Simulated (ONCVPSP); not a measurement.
**Cutoff test, Cd, ONCV**

Cd (Z = 48), optimised norm-conserving Vanderbilt (ONCV), made with ONCVPSP 4.0.1 (PBEsol, scalar-relativistic). Core [Kr], reference 4d10 5s1.75 (charge +0.25). Waves: 5s: rc 2.45 bohr, ncon 4, nbas 8, qcut 2.6 1/bohr, 1 projector; p scattering state at 0.06 Ha: rc 1.85 bohr, ncon 4, nbas 7, qcut 4.5 1/bohr, 3 projectors, debl 3.4 Ha; 4d: rc 1.60 bohr, ncon 4, nbas 9, qcut 10.6 1/bohr, local; f scattering state at 0.07 Ha: rc 2.55 bohr, ncon 4, nbas 8, qcut 3.9 1/bohr, 3 projectors, debl 1.2 Ha. Local part: the d channel. Core correction: Teter function, fcfact 4.25, rcfact 1.45.

Problem. For each optimised wave give the share of its norm inside rc, the residual kinetic energy above qcut (Ha) and the cutoffs (Ha) for errors of 10, 1, 0.1 and 0.01 mHa per electron.

Solution.

```json
{"wave": "5s", "norm inside rc": "0.418", "residual KE": "2.9e-03", "10 mHa": "2.4", "1 mHa": "7.1", "0.1 mHa": "25.8", "0.01 mHa": "30.7"}
{"wave": "p projector 1", "norm inside rc": "0.120", "residual KE": "7.8e-03", "10 mHa": "9.2", "1 mHa": "37.0", "0.1 mHa": "45.2", "0.01 mHa": "72.5"}
{"wave": "p projector 2", "norm inside rc": "0.125", "residual KE": "3.9e-02", "10 mHa": "14.1", "1 mHa": "50.5", "0.1 mHa": "60.6", "0.01 mHa": "81.5"}
{"wave": "p projector 3", "norm inside rc": "0.086", "residual KE": "5.2e-01", "10 mHa": "16.1", "1 mHa": "47.2", "0.1 mHa": "77.4", "0.01 mHa": "98.8"}
{"wave": "4d", "norm inside rc": "0.763", "residual KE": "2.8e-08", "10 mHa": "27.6", "1 mHa": "35.1", "0.1 mHa": "41.3", "0.01 mHa": "46.6"}
{"wave": "f projector 1", "norm inside rc": "0.000", "residual KE": "6.5e-07", "10 mHa": "0.2", "1 mHa": "0.4", "0.1 mHa": "1.1", "0.01 mHa": "3.9"}
{"wave": "f projector 2", "norm inside rc": "0.432", "residual KE": "6.6e-02", "10 mHa": "11.1", "1 mHa": "40.6", "0.1 mHa": "50.7", "0.01 mHa": "57.2"}
{"wave": "f projector 3", "norm inside rc": "0.315", "residual KE": "4.8e-01", "10 mHa": "15.2", "1 mHa": "60.5", "0.1 mHa": "69.0", "0.01 mHa": "90.7"}
```

The occupied waves need 35 Ha and 41 Ha for 1 and 0.1 mHa. Rows with under 1 % of the norm inside rc give no meaningful cutoff. Note: ghosts flagged at negative energy: s at -145.7 eV, p at -68.1 eV; GHOST(+) flags only above 600 eV. A true bound ghost makes a file unfit for plane-wave use. 1 of 4 tests not solved or not reliable.

The ONCVPSP run behind this took 3.5 s (wall time) on one thread (processor not recorded).
